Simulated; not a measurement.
Np85+, configuration [He] 2s2 2p4. Calculated with a radial shooting solver on a logarithmic mesh with Libxc functionals: scalar-relativistic Kohn-Sham, LDA (Slater exchange, VWN5 correlation), spin-polarised, spherical densities, finite nucleus; open shells are filled with parallel spins first (spin-orbit coupling, left out, can overturn this in heavy ions); Fermi nuclear charge, rms radius 5.7436 fm.

Unscreened Slater integrals over Kohn-Sham orbitals (eV). They are taken over the spin-up orbitals. Empty in this configuration: 3s.

integral,value
"F0(2p,2p)",484.19
"F2(2p,2p)",227.94
"F0(2p,2s)",460.29
"G1(2p,2s)",267.35
"F0(2p,1s)",662.67
"G1(2p,1s)",126.56
"F0(2p,3s)",240.28
"G1(2p,3s)",26.281
"F0(2s,2s)",446.41
"F0(2s,1s)",639.61
"G0(2s,1s)",70.213
"F0(2s,3s)",237.42
"G0(2s,3s)",21.473
"F0(1s,1s)",1948.4
"F0(1s,3s)",283.82
"G0(1s,3s)",16.801
"F0(3s,3s)",184.56

Derived for the open shells (J is the average intra-shell exchange parameter used in DFT+U). 2p: J = F2/5 = 45.59 eV.

Cost: the calculation behind this took 0.09 s of wall time on one thread (processor not recorded).
